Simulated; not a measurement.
Reaction (redistribution): `N[SiH2][CH2][GeH3]` + `N[SiH2][NH][AlH][F]` → `N[SiH2][CH2][GeH2][NH2]` + `[F][AlH][NH][SiH3]`

Isolated molecules relaxed with PBE0-D4/def2-TZVP; ΔE leaves out vibrations. CCSD(T)/CBS adds triple-zeta CCSD(T) − MP2 to the extrapolated MP2 energy (def2 sets, frozen cores). DFT in def2-TZVPP. B3LYP here is the variant with VWN-RPA as its local correlation; programs differ in this. For Ge outer-core shells are correlated without core-valence functions, which leaves a few kJ/mol of doubt a bond. Scalar relativity is left out up to krypton. One conformer a species, not always the lowest.

```json
{"level": "PBE0", "ΔE (eV)": "0.54"}
{"level": "B3LYP", "ΔE (eV)": "0.55"}
```

(1) What does CCSD(T)/CBS give? (An estimate is asked.)

Largest T1 diagnostic among the species: 0.012.

## Answers

(1) Computed: +0.52 eV. The listed levels differ from it by 0.02, 0.03 eV.

In def2-TZVPP, CCSD(T) changes the Hartree–Fock value by −0.09 eV (the triples alone add −0.02 eV) and MP2 changes it by −0.09 eV. The D4 term adds −0.03 eV with B3LYP and −0.02 eV with PBE0; it sums over pairs of atoms, weighted by their polarisabilities, and B3LYP, whose exchange is more repulsive, gets the larger term.

CCSD(T)/CBS has its own doubt, a few kJ/mol and more with outer-core shells, so smaller differences from it don't rank the levels.

Wall-clock times of runs on species here (9 to 15 atoms): PBE0-D4/def2-TZVPP single point (4 runs), 2.4 to 5.5 s each on 2 to 4 threads, plus one NVIDIA H100 GPU for one of the runs; PBE0-D4/def2-TZVP vibrational analysis, 2.1 min on 2 threads. They ran on various AMD EPYC and Arm Neoverse processors. The hosts and some GPUs were shared, so the times are rough. The program was a development build.
